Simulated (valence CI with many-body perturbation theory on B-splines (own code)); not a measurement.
# Rf⁷¹⁺: what the settings do

Calculated by configuration interaction combined with many-body perturbation theory (CI+MBPT): five valence electrons over a frozen Dirac-Fock core [Ar] 3d10, a basis of 6 s, 6 p, 5 d, 3 f, 1 g functions for each j, with the one-electron correlation potential Σ1, the two-electron term Σ2, the three-electron term Σ3, Breit, model QED; selected CI, second order for the rest, scaled by the run's own slope (own B-spline code, finite nucleus).

The last digits are not significant, and no measured levels were compared; by estimate large intervals hold to a few tenths of a per cent, small ones and those within an open d or f shell to about a per cent. Among the levels kept, up to 420 cm⁻¹ of a level comes from second order outside the variational space, and about a tenth of that is noise between levels of different J, which matters for small intervals.

The reference run has the lowest level (4s^2 4p1/2^2 4p3/2) J=3/2 and an ionisation energy of 5393.16 eV. Its largest variational space holds 10000 state functions.

Levels are named by their leading jj configuration (3d3/2^4 stands for four electrons in 3d with j = 3/2), which in mixed levels can hold well under half, so a name can repeat and another be missing. Letters in brackets count levels of one name in rising energy.

Changed runs:
A. lowest core n in screening and Σ2 1 → 2
B. Breit term on → off
C. size limit of the variational space 10000 → 3000; second order for the rest on → off
D. start configuration 4s2 4p3 → 4s2 5p3 (bad on purpose)

Excitation energies of the reference run in cm⁻¹, and shifts in cm⁻¹:

```tsv
Level	Reference	A	B	C
(4s^2 4p1/2^2 4d3/2) J=3/2	2150280	+0.7	+2708	+683
(4s^2 4p1/2^2 4d5/2) J=5/2	3200420	+1.2	+18592	+1176
(4s^2 4p1/2 4p3/2^2) J=3/2	4872140	+1.0	+53101	+322
(4s^2 4p1/2 4p3/2^2) J=5/2	4936300	+0.5	+54630	+596
(4s^2 4p1/2 4p3/2^2) J=1/2	5029620	-1.4	+52374	-188
(4s^2 4p1/2^2 4f5/2) J=5/2	5520700	+1.8	+25620	+420
(4s^2 4p1/2^2 4f7/2) J=7/2	5849470	+1.8	+35854	+84
(4s 4p1/2^2 4p3/2^2) J=5/2	6389870	+12	+19688	+1467
(4s 4p1/2^2 4p3/2^2) J=1/2	6590970	+12	+18534	+376
(4s 4p1/2^2 4p3/2^2) J=3/2	6604630	+16	+21272	+1433
(4s^2 4p1/2 4p3/2 4d3/2) J=5/2 [a]	7005030	+2.6	+57912	+1473
(4s^2 4p1/2 4p3/2 4d3/2) J=3/2 [a]	7018460	+2.9	+56509	+1315
Ionisation energy (eV)	5393.16	+0.00024	+5.34	-0.06
```

Run D: It gave no result: the start configuration must fill the lowest shells above the core. The program said: "5p is not the lowest shell of its kind above the core".

Timing: 4 of the runs behind this took 36 to 54 s of wall time each, on one thread of Arm Neoverse N1. The hosts were shared with other jobs, which can slow a run.
